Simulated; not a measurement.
Polarisability of the dubnium ion Db+, [Rn] 5f14 6d2 7s2, at imaginary frequency. Calculated with a radial shooting solver on a logarithmic mesh with Libxc functionals: non-relativistic Kohn-Sham, LDA (Slater exchange, Perdew-Wang correlation), spin-polarised, spherical densities, point nucleus; open shells are filled with parallel spins first (spin-orbit coupling, left out, can overturn this in heavy ions); relativity is left out, which matters for an element this heavy. Response by self-consistent Sternheimer equations with the Hartree and adiabatic LDA kernel.

w (hartree),alpha1(iw) (bohr^3)
0.00266,72.23
0.0143,71.82
0.0360,69.61
0.0697,63.45
0.118,52.28
0.186,38.53
0.280,26.19
0.413,17.19
0.605,11.21
0.892,7.252
1.35,4.530
2.12,2.618
3.59,1.329
6.94,0.5288
17.5,0.1228

Static values: alpha1 = 72.24 bohr^3 (10.71 angstrom^3; uncoupled 147.9). C6 = 845.4, triple-dipole C9 = 42300 atomic units. One-pole (London) frequency 4 C6 / (3 alpha1^2) = 0.216 hartree, against 0.385 for minus the highest occupied eigenvalue. The dipole shielding factor is 0.990, as the force sum rule N/Z = 0.990 demands.

Run time: the calculation behind this took 2.7 s of wall time on one thread (processor not recorded).
